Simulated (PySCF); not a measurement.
**¹⁷O chemical shifts**

PySCF calculation with NMR shieldings at PBE0/pcSseg-1/GIAO and geometry from GFN2-xTB; no relativistic terms, averaged over atoms made equivalent by symmetry, fast rotation or ring inversion, no solvent model, one conformer.

Shieldings were converted by a linear fit to measured shifts: ¹⁷O: δ = 266.70 − 0.911σ (rms 10.7 ppm, 155 shifts, 12.2 ppm with the 3 outliers that the fit left out vs liquid water, solution or neat liquid). Occasional misses reach two or three times the rms, and more in compound classes unlike the fitted ones.

**Question.** Give the ¹⁷O shifts of `C[SiH2]O/C=C/F`, `O=Cc1ccc(S)cc1`, `CN[Si@](N)([SiH3])OC(C)C`.

**Answer.** 
| compound | environment | δ (ppm) |
| --- | --- | --- |
| C[SiH2]O/C=C/F | oxygen bonded to C, Si | 15.9 |
| O=Cc1ccc(S)cc1 | aldehyde oxygen | 553.5 |
| CN[Si@](N)([SiH3])OC(C)C | oxygen bonded to C, Si | 33.7 |

**Question.** Match the shifts 843.2, 569.1, 369.5, 44.0 ppm to `O=C[C@H]([SiH3])CF`, `C/C=C(/CF)OC`, `O=C[SiH2]C=O`, `CC(C)(C)C(=O)F`.

**Answer.** 843.2: O=C[SiH2]C=O (carbonyl oxygen); 569.1: O=C[C@H]([SiH3])CF (aldehyde oxygen); 369.5: CC(C)(C)C(=O)F (carbonyl oxygen); 44.0: C/C=C(/CF)OC (ether oxygen).

Run times: 7 timed runs behind this (PBE0/pcSseg-1 NMR shielding; inputs of 9 to 25 atoms) took 15 s to 3.1 min of wall time each (median 52 s), on one thread of various Arm Neoverse and Intel Xeon processors (where recorded). Some hosts were shared with other jobs.
